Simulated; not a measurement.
Reaction (substitution at a C–Ge bond): `F/C=[CH]\[GeH2][F]` + `[AlH2][SH]` → `F/C=C/[S][AlH2]` + `[F][GeH3]`

Calculated with an electronic-structure code (gas phase, PBE0-D4/def2-TZVP geometries, no zero-point term in ΔE). CBS: MP2 limit from def2 TZ/QZ plus the TZ coupled-cluster correction, frozen cores. This one scheme is used for every species. Double bonds are as drawn, so ΔE can hold a change between cis and trans. DFT in def2-TZVPP. B3LYP here is the variant with VWN-RPA as its local correlation; programs differ in this. For Ge outer-core shells are correlated without core-valence functions, which leaves a few kJ/mol of doubt a bond. Scalar relativity is left out up to krypton. Each species was taken in one conformer, which may not be the lowest.

`F/C=[CH]\[GeH2][F]`:

```xyz
9

F    -1.081   -1.408   -1.182
C    -0.944   -0.078   -1.284
C    -0.213    0.604   -0.426
Ge    0.724   -0.216    1.047
F     1.521    1.119    1.839
H    -1.496    0.315   -2.131
H    -0.143    1.677   -0.564
H    -0.206   -0.838    2.096
H     1.839   -1.174    0.606
```

`[AlH2][SH]`:

Cartesian coordinates in Å:
```
Al -0.439 0.425 0.226
S 0.273 -1.294 -0.912
H -1.984 0.739 0.138
H 0.600 1.263 1.072
H 1.550 -1.133 -0.524
```

`F/C=C/[S][AlH2]`:

Cartesian coordinates in Å:
```
F -1.262 1.316 1.406
C -0.403 1.086 0.420
C 0.730 0.397 0.631
S 1.864 0.019 -0.673
Al 0.005 -1.181 -0.887
H -0.686 1.551 -0.519
H 0.928 0.028 1.634
H -0.167 -2.470 0.008
H -1.009 -0.745 -2.018
```

`[F][GeH3]`:

```xyz
5

F     1.172    1.162   -0.019
Ge   -0.065   -0.064    0.001
H    -0.745    0.036    1.371
H    -1.018    0.269   -1.153
H     0.655   -1.403   -0.200
```

| level | ΔE (kJ/mol) |
| --- | --- |
| r2SCAN-D4 | 50.8 |
| ωB97M-V | 56.4 |
| B2PLYP | 63.8 |
| B3LYP | 65.7 |
| CCSD/def2-TZVPP | 69.6 |
| CCSD(T)/def2-TZVPP | 64.2 |
| MP2/def2-QZVPP | 56.5 |
| HF/CBS(def2) | 79.7 |

**Question.** What does CCSD(T)/CBS give? (Best estimate.)

**Answer.** Computed: +61.7 kJ/mol. The listed levels differ from it by -10.9, -5.3, 2.1, 4.0, 7.9, 2.5, -5.2, 18.0 kJ/mol.

Largest T1 diagnostic among the species: 0.013.

In def2-TZVPP, CCSD(T) changes the Hartree–Fock value by −17.5 kJ/mol (the triples alone add −5.5 kJ/mol) and MP2 changes it by −23.1 kJ/mol. The D4 term adds −4.7 kJ/mol with B3LYP and −2.3 kJ/mol with PBE0; it sums over pairs of atoms, weighted by their polarisabilities, and B3LYP, whose exchange is more repulsive, gets the larger term. From PBE to PBE0 (25 % exact exchange), in def2-TZVPP and without D4, ΔE moves by +3.3 kJ/mol.

CCSD(T)/CBS has its own doubt, a few kJ/mol and more with outer-core shells, so smaller differences from it don't rank the levels.

Wall times of runs on species here (5 to 9 atoms): PBE0-D4/def2-TZVPP single point (4 runs), 1.6 to 3.3 s each on 2 to 4 threads; B97M-V/def2-TZVPP single point (2 runs), 6 s each on 2 threads; wB97M-V/def2-TZVPP single point (4 runs), 7 to 11 s each on 2 to 4 threads; PBE0-D4/def2-TZVP relaxation (4 runs), 8.5 s to 3.6 min each on 2 to 4 threads; PBE0-D4/def2-TZVP vibrational analysis (2 runs), 32 to 36 s each on 2 threads; CCSD(T)/def2-QZVPP single point, 59 s on 2 threads. The processor was Arm Neoverse V1 (where recorded). Some hosts were shared with other jobs. The program was a development build.
